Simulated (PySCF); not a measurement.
Species: Au(NCMe)Br, C2H3AuBrN (singlet state).
Bonds: Au1–N2, Au1–Br8, N2–C3, C3–C4. Hydrogens: H5, H6, H7 on C4.

Computed with PySCF 2.14.0, PBE0-D3(BJ)/def2-SVP geometry optimisation, gas phase, def2 core potentials past Kr.

Task: What internal coordinates does the optimisation give?

Result: 
| bond | length (Å) |
| --- | --- |
| Au1–N2 | 2.000 |
| Au1–Br8 | 2.370 |
| N2–C3 | 1.153 |
| C3–C4 | 1.447 |
| C4–H5, C4–H6, C4–H7 | 1.100 |

Bonds in one row agree within 0.01 Å and their mean is given. A selection of angles:
| angle | degrees |
| --- | --- |
| N2–Au1–Br8 | 179.9 |
| Au1–N2–C3 | 179.7 |
| N2–C3–C4 | 179.9 |
| C3–C4–H5 | 109.9 |
| H5–C4–H6 | 109.0 |

Au1 (gold bonded to Br and N) is linear (angle 179.9°). The 5 heavy atoms lie on one line within 0.05 Å.

Point group: C3v (every atom within 0.08 Å of its image). PBE0-D3(BJ)/def2-SVP frequencies: not computed here.

On Arm Neoverse V2, one thread (shared host), this took 28 s. These figures are those of the optimisation.
